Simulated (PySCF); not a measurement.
A species of formula C6H10OS has this rotational fingerprint, computed with PBE0-D3(BJ)/def2-SVP geometry optimisation, gas phase (PySCF):

```
Rotational constants : A = 2709, B = 1850, C = 1736 MHz
Dipole components    : |μa| = 4.14 D, |μb| = 0.18 D, |μc| = 0.00 D
Inertial defect      : -168.54 u·Å²
κ                    : -0.76
```

Problem. Which candidate fits, each taken in the one conformer that was computed?
A. `O=[S@]1[C@H]2CC[C@@H]1CC2`
B. `[CH3:1][O:2][C@H:3]1[CH2:4][CH2:5][C:6](=[S:7])[CH2:8]1` with C1–O2–C3–C4 73°, O2–C3–C4–C5 158°, C3–C4–C5–C6 -31°, C4–C5–C6–S7 -168°, C5–C6–C8–C3 12°
C. `[CH3:1][C:2]1=[CH:3][CH2:4][CH2:5][CH2:6][S@:7]1=[O:8]` with C2–C3–C4–C5 7°, C3–C4–C5–C6 -42°, C4–C5–C6–S7 70°, C5–C6–S7–O8 -166°

Solution. A. It is O=[S@]1[C@H]2CC[C@@H]1CC2, an asymmetric top, point group Cs. The candidates at the same level (rigid rotor, commonest isotopes):

```
                   SMILES  A (MHz)  B (MHz)  C (MHz)  μa (D)  μb (D)  μc (D)  Δ (u·Å²)  point group                        rotor
          CC1=CCCC[S@]1=O     2496     1752     1115    4.00    1.48    0.63    -37.59           C1               asymmetric top
        CO[C@H]1CCC(=S)C1     5087    850.0    754.0    2.99    1.59    0.69    -23.60           C1  near-prolate asymmetric top
O=[S@]1[C@H]2CC[C@@H]1CC2     2709     1850     1736    4.14    0.18    0.00   -168.54           Cs               asymmetric top
```

`CO[C@H]1CCC(=S)C1` has A 88 % too high; `CC1=CCCC[S@]1=O` has C 36 % too low. In the right answer the mirror of this Cs structure is the ab plane, so μc vanishes by symmetry. No structure here is proved a minimum.

Run times: 3 timed runs behind this (PBE0-D3(BJ)/def2-SVP geometry optimisation; inputs of 18 atoms) took 47 s to 2.1 min of wall time each, on one thread of AMD EPYC 9R14 (where recorded). Some hosts were shared, so the times are rough.
